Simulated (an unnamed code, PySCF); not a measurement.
C2H3F2Ga, SMILES C=[CH][Ga]([F])[F]. Atoms are numbered in the order given.

```xyz
8

Ga    -0.0541     0.3048     0.0000
F     -0.9897     1.7849     0.0000
F      1.6752     0.5989     0.0000
C     -0.7584    -1.4931     0.0000
C      0.0738    -2.5443     0.0000
H     -1.8421    -1.6506     0.0000
H     -0.2999    -3.5754     0.0000
H      1.1626    -2.4262     0.0000
```

The structure is a stationary point at B3LYP-D3(BJ)/def2-SVP. The values are those of a single conformer.

Two levels are set side by side: PBE-D3(BJ)/def2-SVP (unnamed code) and B3LYP-D3(BJ)/def2-SVP (unnamed code). Each level has its own optimised geometry; the coordinates shown are those of the second. Frequencies come from the Hessian of PySCF at each geometry. Differences are taken from unrounded values.

```csv
quantity,B3LYP-D3(BJ),PBE-D3(BJ),PBE-D3(BJ) minus B3LYP-D3(BJ)
mean bond length (Å),1.438,1.446,0.009
bond Ga1–F2 (Å),1.751,1.763,0.012
bond Ga1–F3 (Å),1.754,1.766,0.012
bond Ga1–C4 (Å),1.931,1.935,0.004
bond C4–C5 (Å),1.341,1.348,0.007
bond C4–H6 (Å),1.095,1.103,0.008
bond C5–H7 (Å),1.097,1.105,0.008
bond C5–H8 (Å),1.095,1.103,0.008
highest harmonic wavenumber (cm⁻¹),3210,3147,-63
mean harmonic wavenumber (cm⁻¹),1123,1092,-31
zero-point energy (kcal/mol),28.90,28.09,-0.81
```

GGA bonds tend to be longer and softer than those of functionals with exact exchange. Differences between two approximate levels are no errors against the true value.
